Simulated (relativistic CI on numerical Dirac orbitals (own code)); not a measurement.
# One change at a time: Ac¹⁶⁺

Base calculation: Dirac-Coulomb-Breit CI, KLI orbitals optimised for each configuration, QED by a radiative potential, unscaled Slater integrals.

Configurations in the expansion (outside the closed core [Kr] 4d10 4f14): 5s2 5p6 5d5, 5s2 5p6 5d4 5f, 5s2 5p5 5d6, 5s2 5p6 5d4 6s, 5s2 5p6 5d4 6p, 5s 5p6 5d6, 5s2 5p6 5d3 5f 6s, 5s2 5p6 5d3 6s 6p, 5s2 5p6 5d4 7s, 5s2 5p6 5d3 6s2, 5s2 5p6 5d2 5f 6s2, 5s2 5p6 5d2 6s2 6p, 5s2 5p6 5d2 6s2 7s, 5p6 5d7, 5p5 5d8. Double excitations out of closed p, d and f shells are left out; levels of such configurations are missing from the list, as are those of other unlisted configurations, and high levels can miss mixing partners.

Variants: (1) valence Slater integrals scaled by 0.9; (2) only the first configuration. Shifts of the energy above 5s2 5p6 5d5 4P_5/2, in cm⁻¹, for the lowest level and the first level of each name with at least 55 % of one term (blank where a level changes its place among those of its configuration and J or its character, or is not in the variant):

```csv
Level,Base,Δ(1),Δ(2)
5s2 5p6 5d5 4P_5/2,0,0,0
5s2 5p6 5d5 4D_1/2,121819,-1219,+466
5s2 5p6 5d5 2I_13/2,126691,-2041,-850
5s2 5p6 5d5 2G_7/2,143198,-3542,+541
5s2 5p6 5d5 4F_5/2,144857,-3705,+35
5s2 5p6 5d5 2G_9/2,170374,-5761,+62
5s2 5p6 5d5 2H_11/2,191810,-2662,-499
5s2 5p6 5d5 2P_3/2,198099,,+1025
5s2 5p6 5d5 2P_1/2,233311,-7756,+1394
5s2 5p6 5d4 6s 6D_3/2,680465,+1209,
5s2 5p6 5d4 6s 6D_5/2,699968,+461,
5s2 5p5 5d6 6F°_11/2,736704,+7363,
5s2 5p6 5d4 6s 4H_11/2,761374,-1312,
5s2 5p6 5d4 6s 4H_13/2,768442,-1891,
```

At this charge energies of transitions that change n are usually good to better than 1 %, and those within a shell (Δn = 0) to a few per cent. Terms inside the open d or f shell come out 10 to 20 % too wide with unscaled integrals.

Ionisation energy from the two ground configurations alone: base 355.375 eV; valence Slater integrals scaled by 0.9 355.249 eV. The NIST ASD value (theoretical) is 355 eV.

LS names give the leading component of a level, which can be under half, so a name can repeat, a term be missing and a line seem to break the LS rules.

Time and hardware: 3 timed runs behind this needed 0.13 to 2.7 s of wall time each, on one thread of Arm Neoverse N1 or Arm Neoverse V1. The hosts were shared with other jobs.
